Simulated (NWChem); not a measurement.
System: Si$_{2}$H$_{2}$, singlet; SMILES of its parts [SiH].[SiH]

```xyz
4

Si     0.1069     1.0498     0.3753
Si    -0.1069    -1.0498     0.3753
H      1.4241     1.7945     0.3747
H     -1.4241    -1.7945     0.3747
```
Atoms are numbered in this order, from 1.

Results from NWChem. Low-valent species are run as closed-shell singlets; no triplet was tried in these runs. All runs use the structure optimised with PBE-D3(BJ)/def2-SVP. Static field.

Task: Predict the results for PBE0/def2-SVP. Quantities: isotropic polarisability (bohr³); anisotropy (bohr³).

Result: 
```
Item                              Result
--------------------------------  ------
isotropic polarisability (bohr³)    64.6
anisotropy (bohr³)                  56.5
```
